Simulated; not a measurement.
Species: the samarium ion Sm4+. Configuration: [Xe] 4f3.5 6p0.5 (fractional occupations, a model configuration).

Calculated with a radial shooting solver on a logarithmic mesh with Libxc functionals: Dirac Kohn-Sham, SOGGA, spin-unpolarised, spherical densities, point nucleus; open shells fill j = l - 1/2 first.

Energy parts (eV):
total: -283729.22
kinetic: 307702.13
electron-nucleus: -692076.67
Hartree: 106904.66
exchange-correlation: -6259.34

Orbitals (lengths in bohr, moments of r in powers of bohr; r(90%) holds 90 % of the orbital's charge):
orbital  occ.  eigenvalue (eV)   <1/r>  r(90%)      <r>      <r^4>
1s1/2       2        -46671.11   68.81  0.0411  0.02275  1.318e-06
2s1/2       2        -7672.888   16.35   0.150  0.09652  0.0002116
2p1/2       2        -7275.946   16.33   0.133  0.08075  0.0001316
2p3/2       4        -6673.621   14.55   0.142  0.08738  0.0001698
3s1/2       2        -1729.469   5.941   0.374   0.2547   0.008345
3p1/2       2        -1558.703   5.856   0.367   0.2443   0.007643
3p3/2       4        -1436.806   5.409   0.385   0.2571   0.009248
3d3/2       4        -1140.475   5.283   0.357   0.2287   0.006810
3d5/2       6        -1114.014   5.171   0.363   0.2327   0.007225
4s1/2       2        -390.9964   2.490   0.828   0.5766     0.2043
4p1/2       2        -325.3473   2.387   0.857   0.5897     0.2332
4p3/2       4        -298.1170   2.237   0.898   0.6179     0.2805
4d3/2       4        -189.8191   2.027   0.982   0.6553     0.3982
4d5/2       6        -184.8807   1.990   0.996   0.6650     0.4220
5s1/2       2         -90.9399   1.008    1.89    1.328      5.580
5p1/2       2         -71.5033  0.9135    2.08    1.450      8.175
5p3/2       4         -66.9459  0.8640    2.18    1.519      9.808
4f5/2     3.5         -58.0510   1.537    1.36   0.8213      1.543
4f7/2       0         -57.3659   1.524    1.37   0.8282      1.596
5d3/2       0         -39.5558  0.6701    2.83    1.925      27.25
5d5/2       0         -38.9830  0.6603    2.87    1.951      28.68
6s1/2       0         -32.5015  0.4501    4.06    2.889      118.9
6p1/2     0.5         -26.9702  0.4002    4.56    3.239      188.4
6p3/2       0         -25.9798  0.3848    4.72    3.356      215.9

The highest occupied level is 6p1/2 at -26.970 eV. The configuration is held as typed, so some empty levels lie below it. Summed over all electrons, <r^2> = 37.43 bohr^2, which gives a Langevin (diamagnetic) susceptibility term of -29.6 x 10^-6 cm^3/mol.

Run time: the calculation behind this took 0.24 s of wall time on one thread of Arm Neoverse N1. The host was shared with other jobs, which can slow a run.
